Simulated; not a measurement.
Species: the iridium ion Ir2+. Configuration: [Xe] 4f14 5d7 (the NIST ground configuration).

Calculated with a radial shooting solver on a logarithmic mesh with Libxc functionals: Dirac Kohn-Sham, PW91, spin-unpolarised, spherical densities, finite nucleus; open shells fill j = l - 1/2 first; Fermi nuclear charge, rms radius 5.4032 fm.

Energy parts (Ry):
| part | energy |
|---|---|
| total | -35710.6684 |
| kinetic | 40671.1014 |
| electron-nucleus | -89506.7554 |
| Hartree | 13825.3309 |
| exchange-correlation | -700.3453 |

Orbitals (lengths in bohr, moments of r in powers of bohr):
orbital  occ.  eigenvalue (Ry)   <1/r>
1s1/2       2        -5586.389   92.14
2s1/2       2        -977.6341   22.56
2p1/2       2        -936.8625   22.53
2p3/2       4        -817.2120   18.59
3s1/2       2        -229.6195   8.282
3p1/2       2        -211.2836   8.199
3p3/2       4        -185.0865   7.175
3d3/2       4        -154.3529   7.072
3d5/2       6        -148.6913   6.835
4s1/2       2        -49.98120   3.495
4p1/2       2        -42.23259   3.386
4p3/2       4        -36.03481   3.030
4d3/2       4        -23.30598   2.822
4d5/2       6        -22.15548   2.739
5s1/2       2         -8.46738   1.391
5p1/2       2         -6.03472   1.263
4f5/2       6         -5.96860   2.333
4f7/2       8         -5.73927   2.300
5p3/2       4         -5.03721   1.135
5d3/2       4         -1.84595  0.8185
5d5/2       3         -1.74957  0.7888
6s1/2       0         -1.57999  0.4963
6p1/2       0         -1.11241  0.4090
6p3/2       0         -1.01257  0.3755

The highest occupied level is 5d5/2 at -23.804 eV. For comparison, the ionisation energy in NIST's Atomic Spectra Database is 28 eV (theoretical). In exact Kohn-Sham theory the highest level is minus the ionisation energy, but local and semilocal functionals leave it too shallow, through self-interaction and a potential that decays too fast; potentials with the right tail come closer. The electron density at the nucleus is 1.821e+06 e/bohr^3.

Beside tabulated values, note that spin-unpolarised runs miss the spin-polarisation part of the exchange energy of open shells.

Run time: the run behind this needed 0.24 s of wall time on one thread (processor not recorded).
